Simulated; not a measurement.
Program: an electronic-structure code.

The input (input.yaml):

```yaml
crystal:
  lattice:
    - [7.67918, 0.0, 0.0]
    - [3.83959, 6.650365, 0.0]
    - [0.0, 0.0, 18.418765]
  atoms:
    - { symbol: H, position: [0.1666667, 0.1666667, 0.0542925] }
    - { symbol: H, position: [0.6666667, 0.1666667, 0.0542925] }
    - { symbol: H, position: [0.1666667, 0.6666667, 0.0542925] }
    - { symbol: H, position: [0.6666667, 0.6666667, 0.0542925] }
    - { symbol: Si, position: [0.1666667, 0.1666667, 0.1357311] }
    - { symbol: Si, position: [0.6666667, 0.1666667, 0.1357311] }
    - { symbol: Si, position: [0.1666667, 0.6666667, 0.1357311] }
    - { symbol: Si, position: [0.6666667, 0.6666667, 0.1357311] }
    - { symbol: Si, position: [-0.1666667, 0.3333333, 0.178283] }
    - { symbol: Si, position: [0.3333333, 0.3333333, 0.178283] }
    - { symbol: Si, position: [-0.1666667, 0.8333333, 0.178283] }
    - { symbol: Si, position: [0.3333333, 0.8333333, 0.178283] }
    - { symbol: Si, position: [-0.1666667, 0.3333333, 0.3059386] }
    - { symbol: Si, position: [0.3333333, 0.3333333, 0.3059386] }
    - { symbol: Si, position: [-0.1666667, 0.8333333, 0.3059386] }
    - { symbol: Si, position: [0.3333333, 0.8333333, 0.3059386] }
    - { symbol: Si, position: [0.0, 0.0, 0.3484905] }
    - { symbol: Si, position: [0.5, 0.0, 0.3484905] }
    - { symbol: Si, position: [0.0, 0.5, 0.3484905] }
    - { symbol: Si, position: [0.5, 0.5, 0.3484905] }
    - { symbol: B, position: [0.1608644, 0.1681587, 0.57743] }
    - { symbol: F, position: [0.0642843, 0.3651281, 0.5880985] }
    - { symbol: F, position: [0.0604796, 0.0715785, 0.5880985] }
    - { symbol: F, position: [0.3578295, 0.0677695, 0.5880985] }
basis:
  ecutwfc: 420.0
kpoints:
  mp_grid: { grid: [2, 2, 1] }
hamiltonian:
  xc: pbesol
  pseudopotentials: { kind: paw, paw: { folder: soft_1 } }
scf:
  occupations: { method: fermi_dirac, width: 0.05 }
  lower_state_search: "off"
  max_iter: 67
md:
  timestep: 0.5
  n_steps: 25
  ensemble: berendsen
  initial_velocities: zero
  seed: 672612
  initial_site_velocities:
    - { site: 20, velocity: [0.0, 0.0, -0.005335] }
    - { site: 21, velocity: [0.0, 0.0, -0.005335] }
    - { site: 22, velocity: [0.0, 0.0, -0.005335] }
    - { site: 23, velocity: [0.0, 0.0, -0.005335] }
  constraints: [{ sites: [0, 1, 2, 3, 4, 5, 6, 7] }]
```

Command:

```bash
$ dft run input.yaml --threads 1 --pin off --max-ram 3072MiB --backend cpu --events-out ev --progress --plain --runs-dir out
```

What does the program answer?

The program refused the input.

```
Error: YAML parse error: error: line 45 column 13: unknown variant `berendsen`, expected one of nve, nve_milne, nvt_langevin, nvt_nose_hoover, npt_langevin
  --> <input>:45:13
   |
43 |   timestep: 0.5
44 |   n_steps: 25
45 |   ensemble: berendsen
   |             ^ unknown variant `berendsen`, expected one of nve, nve_milne, nvt_langevin, nvt_nose_hoover, npt_langevin
46 |   initial_velocities: zero
47 |   seed: 672612
```

Timing: the PBEsol dynamics run behind this (24 atoms in its input) lasted 0.02 s of wall time on one thread of AMD EPYC 9R45 (Zen 5). The host was shared, so the time is rough. The program was a development build.
